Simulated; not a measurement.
Reactions of CH$_{7}$AlOSi, SMILES `[CH3][AlH][O][SiH3]`.

Gas-phase electronic energies from the program, PBE0-D4/def2-TZVP geometries. CCSD(T)/CBS is the MP2 limit (def2-TZVPP, def2-QZVPP) plus CCSD(T) − MP2 in def2-TZVPP, frozen cores. This one scheme is used for every species, atoms too. DFT in def2-TZVPP. B3LYP here is the variant with VWN-RPA as its local correlation; programs differ in this. No spin–orbit coupling; open shells (•) take unrestricted orbitals. Spin–orbit coupling would lower the free atoms: a little for Al, C, O, Si. For Br, Ge outer-core shells are correlated without core-valence functions, so the limit isn't a true one: a few kJ/mol of doubt a bond, and 10 to 20 or more in all where bonds break to atoms. Scalar relativity is left out up to krypton. One conformer a species, not always the lowest.

```tsv
reaction	PBE-D4 (kcal/mol)	B3LYP-D4 (kcal/mol)
`[CH3][AlH][O][SiH3]` + `OBS` → `OBS[SiH3]` + `[CH3][AlH][OH]`	9.3	14.2
`[CH3][AlH][O][SiH3]` + silanol → `[SiH3][O][AlH][O][SiH3]` + CH₄	-37.7	-41.8
`[CH3][AlH][O][SiH3]` + `[SH][GeH3]` → `[CH3][AlH][S][GeH3]` + silanol	6.6	10.3
`[CH3][AlH][O][SiH3]` → `C[SiH2][AlH][OH]`	20.6	27.3
`[CH3][AlH][O][SiH3]` → `[AlH][O][SiH3]`• + `[CH3]`•	83.3	82.2
`[CH3][AlH][O][SiH3]` + `O[SiH](O)Br` → `O[SiH](Br)O[SiH3]` + `[CH3][AlH][OH]`	0.9	0.8
`[CH3][AlH][O][SiH3]` + `O[SiH2]O` → `[CH3][AlH][O][SiH2]O` + silanol	0.5	0.4
`[CH3][AlH][O][SiH3]` + CH₃SH → `[CH3][AlH][S]C` + silanol	9.6	13.5
`[CH3][AlH][O][SiH3]` → Al• + C• + 7 H• + O• + Si•	901.5	905.6
`[CH3][AlH][O][SiH3]` + `[OH]`• → `[CH3][Al][O][SiH3]`• + H₂O	-42.2	-35.7
```

(1) Give the CCSD(T)/CBS values in the same order. (An estimate is asked.)

Largest T1 diagnostic: 0.018, for Al•.

## Answers

(1) The program gave: 13.5, -40.9, 8.5, 26.9, 87.3, 0.6, 0.4, 12.4, 910.3, -37.4 kcal/mol.

Wall times of runs on species here (2 to 12 atoms): PBE-D4/def2-TZVPP single point (21 runs), 0.25 to 4.4 s each; B3LYP-D4/def2-TZVPP single point (21 runs), 0.25 to 9 s each; PBE0-D4/def2-TZVP relaxation (21 runs), 0.8 s to 4.5 min each; PBE0-D4/def2-TZVP vibrational analysis (21 runs), 0.8 s to 4.1 min each. They ran on 2 to 4 threads of various AMD EPYC, Arm Neoverse and Intel Xeon processors (where recorded). Some hosts were shared with other jobs. The program was a development build.
